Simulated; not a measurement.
```yaml
crystal:
  periodic: [false, false, false]
  atoms:
    - {symbol: Nd, position_ang: [-0.002818, -0.003838, -0.371872]}
    - {symbol: N, position_ang: [2.172333, 0.414263, -0.075223]}
    - {symbol: H, position_ang: [2.972454, -0.235890, -0.057175]}
    - {symbol: H, position_ang: [2.564981, 1.322138, 0.219205]}
    - {symbol: N, position_ang: [-1.446730, 1.674827, -0.069014]}
    - {symbol: H, position_ang: [-2.427379, 1.573114, 0.235692]}
    - {symbol: H, position_ang: [-1.274300, 2.691599, -0.062723]}
    - {symbol: N, position_ang: [-0.728105, -2.093029, -0.049265]}
    - {symbol: H, position_ang: [-0.138735, -2.883921, 0.254658]}
    - {symbol: H, position_ang: [-1.691681, -2.459263, -0.024274]}
basis:
  gaussian: {orbitals: def2-TZVP}
total_charge: 1
magnetization: {spin_polarized: true, initial_magnetization: 0}
hamiltonian: {xc: {name: B97M-V}}
charge: 1
```

```sh
$ dft run in.yaml --threads 4 --pin off --events-out ev --progress --plain --max-ram 8704MiB
```

Shortened log:

```
Error: YAML parse error: error: line 19 column 1: unknown field `charge`, expected one of crystal, accuracy, basis, kpoints, hamiltonian, magnetization, projection, total_charge, correlation, batch, efield, external_charges, scf, relax, neb, saddle, md, ramp, phonons, dielectric, real_time, elastic, magnetic_configurations, gw, evaluate, workflow, output, checkpoint, execution
17 | magnetization: {spin_polarized: true, initial_magnetization: 0}
18 | hamiltonian: {xc: {name: B97M-V}}
19 | charge: 1
```

In this input the input holds a key that doesn't belong there (the charge goes under total_charge). The program refused the input.

Cost: the run behind this (10 atoms in its input) lasted 0.05 s of wall time on 4 threads of Arm Neoverse V2. The host was shared, so the time is rough. The program was a development build.
